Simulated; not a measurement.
Reactions of C2H2BFSe (`C#C[Se]BF`).

Gas-phase electronic energies from the program, PBE0-D4/def2-TZVP geometries. CCSD(T)/CBS adds triple-zeta CCSD(T) − MP2 to the extrapolated MP2 energy (def2 sets, frozen cores). This one scheme is used for every species. Functionals use def2-TZVPP. Elements past krypton have def2 core potentials. For As, In, Se, Te outer-core shells are correlated without core-valence functions, which leaves a few kJ/mol of doubt a bond. Scalar relativity is left out up to krypton. One conformer a species, not always the lowest.

| reaction | r2SCAN-D4 (kJ/mol) | ωB97M-V (kJ/mol) | CCSD/CBS(def2) (kJ/mol) | B2PLYP (kJ/mol) |
| --- | --- | --- | --- | --- |
| `C#C[Se]BF` + `FCS` → `FBSCF` + `C#C[SeH]` | -9 | -9 | -6 | -8 |
| `C#C[Se]BF` + `[InH3]` → `C#[C][InH2]` + `FB[SeH]` | -72 | -76 | -83 | -77 |
| `C#C[Se]BF` + `C=N` → `C=NBF` + `C#C[SeH]` | -24 | -23 | -16 | -24 |
| `C#C[Se]BF` + `CCC[TeH]` → `CC[Se]BF` + `C#CC[TeH]` | -27 | -25 | -24 | -24 |
| `C#C[Se]BF` + `CCF` → `CC(F)BF` + `C#C[SeH]` | 81 | 72 | 76 | 79 |
| `C#C[Se]BF` + `CC(O)O` → `C#COC(C)O` + `FB[SeH]` | 39 | 42 | 51 | 46 |
| `C#C[Se]BF` + `C[BH][ZnH]` → `C[Se]BF` + `C#C[BH][ZnH]` | -66 | -60 | -61 | -64 |
| `C#C[Se]BF` + `CCO` → `CCOBF` + `C#C[SeH]` | -83 | -89 | -86 | -88 |
| `C#C[Se]BF` + `[AsH3]` → `C#C[SeH]` + `FB[AsH2]` | 63 | 60 | 59 | 61 |
| `C#C[Se]BF` + `CC(N)O` → `NC(O)BF` + `C#C[Se]C` | 90 | 88 | 93 | 88 |

(1) Give the CCSD(T)/CBS values in the same order. (Estimate.)

Largest T1 diagnostic: 0.016, for `C#C[BH][ZnH]`.

Results:

(1) The calculation gave: -6, -82, -14, -23, 79, 52, -62, -83, 60, 93 kJ/mol.

Wall times of runs on species here (4 to 12 atoms): PBE0-D4/def2-TZVPP single point (26 runs), 0.35 to 3.9 s each; B97M-V/def2-TZVPP single point (22 runs), 1 to 22 s each; PBE0-D4/def2-TZVP relaxation (26 runs), 1.4 to 41 s each; PBE0-D4/def2-TZVP vibrational analysis (22 runs), 4.7 s to 6.3 min each. They ran on 2 to 4 threads of various AMD EPYC, Arm Neoverse and Intel Xeon processors (where recorded). Some hosts were shared, and the program was a development build.
